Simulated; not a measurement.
```xyz
10

C    -0.980    0.636   -0.757
Si    0.626    0.036   -0.057
O     0.764   -1.539   -0.516
Se    0.762    0.273    2.212
H    -1.124    1.695   -0.536
H    -0.991    0.497   -1.841
H    -1.816    0.076   -0.333
H     1.783    0.849   -0.522
H     1.457   -2.050   -0.094
H    -0.482   -0.473    2.444
```

Charge 0, multiplicity 1.

(1) List the PBE/def2-TZVPP orbital energies in eV (the Gaussian-basis code of the program). (Estimate.)

## Answers

(1) The calculation gave: Occupied: -12302.06, -1780.36, -1562.06, -1402.84, -1402.80, -1402.76, -510.40, -268.70, -205.05, -150.39, -150.28, -150.13, -137.97, -94.76, -94.70, -94.66, -53.50, -53.47, -53.35, -53.26, -53.25, -25.15, -17.74, -17.15, -13.62, -11.45, -10.21, -9.90, -9.33, -9.04, -8.73, -7.55, -7.07, -5.91. Lowest empty: -0.65, -0.23, 0.11, 0.42, 1.31, 1.55, 2.02, 2.22.
